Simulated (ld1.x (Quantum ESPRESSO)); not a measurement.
**Debugging a pseudopotential input (Am, ld1.x (Quantum ESPRESSO) 7.5)**

Command:

```bash
ld1.x < Am.in > Am.out
```

Input:

```
&input
   title='Am', zed=95., rel=1, dft='PBE', iswitch=3,
   config='[Rn] 5f7 6d0 7s2 7p0',
   nld=4, rlderiv=2.90, eminld=-6.0, emaxld=5.0, deld=0.02
 /
 &inputp
   pseudotype=2, tm=.true., lloc=0,
   nlcc=.false.,
   file_pseudopw='Am.UPF', file_wfcaegen='ae.wfc', file_wfcncgen='nc.wfc', file_beta='beta', file_chi='chi'
 /
4
6P  2  1   6.00   0.00  1.55  1.55  0.0
6D  4  2   0.00   0.00  2.65  2.65  0.0
5F  4  3   7.00   0.00  1.40  1.40  0.0
6S  1  0   2.00   0.00  1.75  1.75  0.0
 &test
   configts(1)='5f7 6s2 6p6 6d0 7s2 7p0'
 /
```

This is an input that runs to its end, with one change: pseudo principal number of 6D raised by one.

Question: How does the run end?

Answer: The program runs through. The occupied levels of the test differ from the all-electron ones by at most 0.01620 Ry (unchanged input: 0.01620 Ry).

```
     n l     nl             e AE (Ry)        e PS (Ry)    De AE-PS (Ry)
     4 3     5F   1( 7.00)       -0.18590       -0.18587       -0.00002
     1 0     6S   1( 2.00)       -3.73551       -3.73552        0.00001
     2 1     6P   1( 6.00)       -1.68010       -1.68011        0.00001
     3 2     6D   1( 0.00)       -0.08637       -0.08637       -0.00000
     2 0     7S   1( 2.00)       -0.28493       -0.30114        0.01620  !
     3 1     7P   1( 0.00)       -0.06885       -0.06885        0.00000

     eps = 3.0E-15  iter = 15

     Etot =  -60780.850970 Ry,  -30390.425485 Ha, -826965.606050 eV
     Etotps =  -165.541853 Ry,     -82.770926 Ha,   -2252.311646 eV

     Ekin =     107.730942 Ry,      53.865471 Ha,    1465.754137 eV
     Encl =    -347.438459 Ry,    -173.719230 Ha,   -4727.141055 eV
     Ehrt =     151.527811 Ry,      75.763906 Ha,    2061.640897 eV
     Ecxc =     -18.064382 Ry,      -9.032191 Ha,    -245.778433 eV
     Epseu=     -59.297765 Ry,     -29.648882 Ha,    -806.787191 eV

     ---------------------- End of pseudopotential test ----------------------
```

Run times: of two timed runs behind this, the shorter needed 1.4 s of wall time and the longer 6.5 s, on one thread (processor not recorded).
